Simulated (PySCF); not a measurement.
Structure problem from calculated spectra and properties.

Formula: C7H9OP.

- UV, strongest line: among the 10 lowest singlet transitions: S8 at 6.70 eV (185 nm, f = 0.217) [TDDFT CAM-B3LYP/def2-SVPD]
- Triplet: lowest triplet excitation (Tamm–Dancoff): 4.20 eV [TDA CAM-B3LYP/def2-SVPD]
- 1H NMR: chemical shifts (computed TMS as zero) by class: 7.11 (1 H), 6.90 (1 H), 6.45 (1 H), 6.20 (1 H), 5.68 (1 H), 2.68 (1 H), 2.03 (3 H) ppm [GIAO PBE0/pcSseg-1]
- Rotational structure: rotational constants A, B, C: 1.735, 0.982, 0.761 GHz [PBE0-D3(BJ)/def2-SVP]
- Dipole: 3.93 D [CAM-B3LYP/def2-SVPD]
- UV, first state: lowest singlet excitation: 5.91 eV (210 nm, f = 0.000) [TDDFT CAM-B3LYP/def2-SVPD]
- 13C NMR: chemical shifts (computed TMS as zero) by class: 158.0 (1 C), 143.8 (1 C), 139.8 (1 C), 129.4 (1 C), 96.4 (1 C), 83.7 (1 C), 23.0 (1 C) ppm [GIAO PBE0/pcSseg-1]
- NMR, other nuclei: isotropic shieldings of nuclei other than C and H, by class: 264 (1 O), 343 (1 P) ppm [GIAO PBE0/pcSseg-1]

Electronic properties: PySCF, gas phase, density fitting. Levels stand in brackets. Isolated species at its PBE0-D3(BJ)/def2-SVP geometry (one conformer only). NMR values are class means; diastereotopic atoms form classes of their own.

Question: What is the compound? Reason from the data.

Answer: Numbering: `[CH:1]#[C:2][P@@:3](=[O:4])([CH:5]=[CH2:6])/[CH:7]=[CH:8]/[CH3:9]`. 7 carbons fall into 7 classes; from least to most shielded: alkene CH carbon [C8] (158.0 ppm), terminal =CH2 carbon [C6] (143.8 ppm), alkene CH carbon [C5] (139.8 ppm), alkene CH carbon [C7] (129.4 ppm), terminal alkyne carbon [C1] (96.4 ppm), alkyne carbon [C2] (83.7 ppm), allylic carbon [C9] (23.0 ppm). Hydrogen classes from least to most shielded: 1 H on an alkene CH carbon, C8 (7.11 ppm), 1 H on a terminal =CH2 carbon, C6 (6.90 ppm), 1 H on a terminal =CH2 carbon, C6 (6.45 ppm), 1 H on an alkene CH carbon, C5 (6.20 ppm), 1 H on an alkene CH carbon, C7 (5.68 ppm), 1 H on a terminal alkyne carbon, C1 (2.68 ppm), 3 H on an allylic carbon, C9 (2.03 ppm). The other shieldings belong to: 264 ppm, phosphoryl oxygen [O4]; 343 ppm, phosphoryl phosphorus [P3]. The optimised geometry has point group C1 and is an asymmetric top. Structure: `C#C[P@@](=O)(C=C)/C=C/C`. Computed isomers that give other values at the same levels: `C=CP(=O)(C#CC)C=C` (13C chemical shifts (computed TMS as zero) by class: 143.4 (2 C), 140.2 (2 C), 106.9 (1 C), 80.4 (1 C), 5.3 (1 C) ppm); `COc1cpccc1C` (13C chemical shifts (computed TMS as zero) by class: 165.1 (1 C), 155.8 (1 C), 142.6 (1 C), 135.3 (1 C), 133.9 (1 C), 53.7 (1 C), 22.0 (1 C) ppm). The assignments are read from this structure; whether some other isomer fits the data as well wasn't checked. The mirror image fits equally.

The values belong to the conformer `[CH:1]#[C:2][P@@:3](=[O:4])([CH:5]=[CH2:6])/[CH:7]=[CH:8]/[CH3:9]`: C2–P3–C5–C6 -126°, C2–P3–C7–C8 126°.

Wall-clock times with 18 atoms in the input: PBE0/pcSseg-1 NMR shielding (3 runs), 22 to 45 s each; PBE0-D3(BJ)/def2-SVP geometry optimisation, 1.9 min; TDDFT CAM-B3LYP/def2-SVPD, 8.4 min. They ran on one thread of various AMD EPYC and Arm Neoverse processors. Each time covers all that its run computed. The hosts were shared, so the times are rough.
